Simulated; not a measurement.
The gradient vanishes at this geometry of [C2H8N]+.

```xyz
11

C      1.1392     0.4883    -0.2532
C      0.1444    -0.6146     0.0211
N     -1.2337    -0.0274     0.2347
H      2.1226     0.0445    -0.4039
H      0.8867     1.0444    -1.1571
H      1.2155     1.1813     0.5858
H      0.3787    -1.1739     0.9254
H      0.0513    -1.3106    -0.8109
H     -1.9332    -0.7511     0.4237
H     -1.2332     0.6233     1.0259
H     -1.5383     0.4958    -0.5916
```
Charge +1, spin multiplicity 1.

Is this stationary point a minimum or a saddle point for frozen-core MP2/def2-TZVP, restricted? Give the evidence from the Hessian.

Minimum. Vibrational wavenumbers (cm⁻¹): 218, 275, 378, 799, 860, 944, 950, 1044, 1204, 1246, 1371, 1418, 1444, 1509, 1512, 1514, 1529, 1671, 1676, 3080, 3129, 3169, 3185, 3201, 3391, 3491, 3494.
